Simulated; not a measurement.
Values are calculated unless marked as measured or tabulated.
The astatine ion At1.25+, configuration [Xe] 4f14 5d10 6p(up 2.5, down 2.5) 6s(up 0.75, down 0) (fractional occupations, a model configuration). Code: a radial shooting solver on a logarithmic mesh with Libxc functionals. Model: scalar-relativistic Kohn-Sham, PBE, spin-polarised, spherical densities, finite nucleus; Fermi nuclear charge, rms radius 5.5391 fm.

Normalised radial functions P(r) = r R(r), r in bohr:

```
   r/bohr * 5d down (the largest magnitude, 1.04, reaches the edge; | marks zero)
  0.00197                             *
 0.002649                             *
 0.003589                             *
 0.004865                             *
  0.00654                             *
 0.008864                             *
  0.01201                             *
  0.01615                             |*
  0.02189                             |*
  0.02943                             | *
  0.03988                             |   *
  0.05405                             |     *
  0.07268                             |        *
  0.09849                             |         *
   0.1335                             |      *
   0.1795                            *|
   0.2432                  *          |
   0.3296               *             |
   0.4432                        *    |
   0.6006                             |           *
    0.814                             |                         *
    1.094                             |                          *
    1.483                             |                 *
     2.01                             |       *
    2.703                             |  *
    3.663                             *
    4.964                             *
    6.674                             *
```

5d down: eigenvalue -52.888 eV, 2 radial nodes at r = 0.174, 0.490 bohr, <r> = 1.11 bohr, 90 % of the charge inside 1.65 bohr.

Timing: the run behind this took 0.39 s of wall time on one thread (processor not recorded).
